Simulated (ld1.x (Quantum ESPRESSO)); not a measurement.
# germanium: excitation energies, all-electron against TM

- Element: Ge (Z = 32)
- Generator: ld1.x (Quantum ESPRESSO) 7.5
- Type: norm-conserving Troullier–Martins (Kleinman–Bylander form)
- Functional: PW91
- Relativity: scalar-relativistic
- Frozen core: [Ar]
- Valence charge: 14
- Reference configuration: 3d10 4s2 4p2
- Partial waves: 4p (bound): rc 2.05 bohr; 3d (bound): rc 1.10 bohr; 4s (bound): rc 1.60 bohr
- Local potential: the s channel
- Core correction: a·sin(br)/r model core inside 1.00 bohr

Energies are relative to the spin-unpolarised reference configuration 3d10 4s2 4p2; without spin polarisation the order of configurations can differ from experiment.

```json
{"valence configuration": "3d10 4s2 4p1", "charge": "+1", "ΔE all-electron (eV)": "7.502", "error AE − PS (meV)": "-1.0"}
{"valence configuration": "3d10 4s2 4p0", "charge": "+2", "ΔE all-electron (eV)": "23.026", "error AE − PS (meV)": "-4.4"}
{"valence configuration": "3d10 4s1 4p0", "charge": "+3", "ΔE all-electron (eV)": "57.927", "error AE − PS (meV)": "-21"}
{"valence configuration": "3d10 4s2 4p2.3", "charge": "-0.3", "ΔE all-electron (eV)": "-0.896", "error AE − PS (meV)": "+0.1"}
{"valence configuration": "3d9 4s2 4p3", "charge": "0", "ΔE all-electron (eV)": "29.666", "error AE − PS (meV)": "-847"}
{"valence configuration": "3d10 4s2 4p1.5", "charge": "+0.5", "ΔE all-electron (eV)": "2.828", "error AE − PS (meV)": "-0.4"}
{"valence configuration": "3d10 4s1 4p2", "charge": "+1", "ΔE all-electron (eV)": "16.246", "error AE − PS (meV)": "-3.3"}
```

Levels in the configuration 3d10 4s1 4p0:

| level | all-electron (eV) | pseudo (eV) |
| --- | --- | --- |
| 3d | -63.232 | -62.989 |
| 4s | -40.543 | -40.573 |

Run time: the calculation behind this took 1.1 s of wall time on one thread (processor not recorded).
